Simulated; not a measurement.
A set of 12 reactions (ligand exchange), with CCSD(T)/CBS values in kJ/mol:

```csv
reaction,ΔE
`C[SiH](Cl)[SiH2]O` + `S[SiH](Cl)Cl` → `O[SiH2]S[SiH](Cl)Cl` + `C[SiH2]Cl`,-90.1
`C=[CH][AlH][F]` + `O[SiH3]` → `[F][AlH][O][SiH3]` + `C=C`,-155.4
`C#CS[SiH3]` + `NC(N)(F)F` → `NC(F)(F)N[SiH3]` + `C#CS`,15.0
`C[CH](Cl)[ZnH]` + `CNC` → `C[N](C)[ZnH]` + `CCCl`,-38.3
`C=C[CH2][AlH][Cl]` + `BCO` → `BC[O][AlH][Cl]` + `C=CC`,-135.1
`[CH3][Al]([OH])[C](=N)Cl` + H₂Se → `[CH3][Al]([OH])[SeH]` + `N=CCl`,-97.3
`PP` + `OB(F)F` → `FB(F)OP` + PH₃,30.4
`[SiH3][SbH][Cl]` + `C[O][SnH]([OH])[Cl]` → `C[O][SnH]([Cl])[O][SiH3]` + `[Cl][SbH2]`,-70.7
`[SiH3][NH][GeH3]` + `[OH][Ge][Cl]` → `[SiH3][O][Ge][Cl]` + `[NH2][GeH3]`,-41.0
`C=[CH][GaH][Cl]` + HBr → `[Cl][GaH][Br]` + `C=C`,-124.9
`C[O][InH2]` + NH₃ → `[NH2][InH2]` + CH₃OH,17.3
`[F][GaH][ZnH]` + `BS` → `B[S][ZnH]` + `[F][GaH2]`,-47.0
```

Gas-phase electronic energies from the program, PBE0-D4/def2-TZVP geometries. CBS: MP2 limit from def2 TZ/QZ plus the TZ coupled-cluster correction, frozen cores. This one scheme is used for every species. DFT in def2-TZVPP. B3LYP here is the variant with VWN-RPA as its local correlation; programs differ in this. def2 core potentials past Kr. For Br, Ga, Ge, In, Sb, Se, Sn outer-core shells are correlated without core-valence functions, which leaves a few kJ/mol of doubt a bond. Scalar relativity is left out up to krypton. One conformer a species, not always the lowest. Close contacts that the SMILES don't draw, and that count in the energies: O···B 1.68 Å in `BCO`.

Task: Give the mean, mean absolute and largest difference (level minus CCSD(T)/CBS, kJ/mol) for: PBE-D4, PBE0-D4, B3LYP-D4, ωB97X-V, ωB97M-V, PBE, r2SCAN, B3LYP, HF/def2-TZVPP, MP2/def2-TZVPP, CCSD(T)/def2-TZVPP, HF/def2-QZVPP, MP2/CBS(def2), CCSD/CBS(def2). (Best estimate.)

Result: The calculation gave: 
```json
{"level": "PBE-D4", "mean": "9.9", "mean absolute": "9.9", "largest": "24.7"}
{"level": "PBE0-D4", "mean": "5.5", "mean absolute": "6.8", "largest": "17.4"}
{"level": "B3LYP-D4", "mean": "-0.2", "mean absolute": "4.6", "largest": "-13.5"}
{"level": "ωB97X-V", "mean": "-0.5", "mean absolute": "2.3", "largest": "-7.3"}
{"level": "ωB97M-V", "mean": "0.0", "mean absolute": "3.3", "largest": "-6.6"}
{"level": "PBE", "mean": "10.0", "mean absolute": "10.1", "largest": "23.9"}
{"level": "r2SCAN", "mean": "2.3", "mean absolute": "3.8", "largest": "13.4"}
{"level": "B3LYP", "mean": "-0.1", "mean absolute": "5.4", "largest": "-17.3"}
{"level": "HF/def2-TZVPP", "mean": "-13.9", "mean absolute": "14.5", "largest": "-59.9"}
{"level": "MP2/def2-TZVPP", "mean": "-1.9", "mean absolute": "3.9", "largest": "-9.5"}
{"level": "CCSD(T)/def2-TZVPP", "mean": "-0.7", "mean absolute": "1.9", "largest": "-5.8"}
{"level": "HF/def2-QZVPP", "mean": "-14.9", "mean absolute": "15.2", "largest": "-61.8"}
{"level": "MP2/CBS(def2)", "mean": "-1.2", "mean absolute": "4.0", "largest": "-10.8"}
{"level": "CCSD/CBS(def2)", "mean": "-2.2", "mean absolute": "2.7", "largest": "-10.8"}
```

The largest T1 diagnostic in the set is 0.017, for `C[O][InH2]` (customary mark 0.02).

CCSD(T)/CBS is a level of theory with its own doubt, and the functionals carry their triple-zeta basis error, so these figures describe this set and don't rank the functionals.

Wall times of runs on species here (2 to 13 atoms): PBE-D4/def2-TZVPP single point (47 runs), 0.55 to 7.5 s each on 2 to 4 threads, plus one NVIDIA H100 GPU for 2 of the runs; B3LYP-D4/def2-TZVPP single point (47 runs), 0.55 to 14 s each on 2 to 4 threads, plus one NVIDIA H100 GPU for 2 of the runs; B97M-V/def2-TZVPP single point (40 runs), 1.2 to 13 s each on 2 to 4 threads; MP2/def2-QZVPP single point (27 runs), 4.2 to 61 s each on 2 to 4 threads, plus one NVIDIA H100 GPU for 3 of the runs; PBE0-D4/def2-TZVP relaxation (47 runs), 2.4 s to 3 min each on 2 to 4 threads, plus one NVIDIA H100 GPU for 3 of the runs; PBE0-D4/def2-TZVP vibrational analysis (40 runs), 3.5 s to 4.6 min each on 2 to 4 threads. They ran on various AMD EPYC, Arm Neoverse and Intel Xeon processors (where recorded). Some hosts and some GPUs were shared, so the times are rough. The program was a development build.
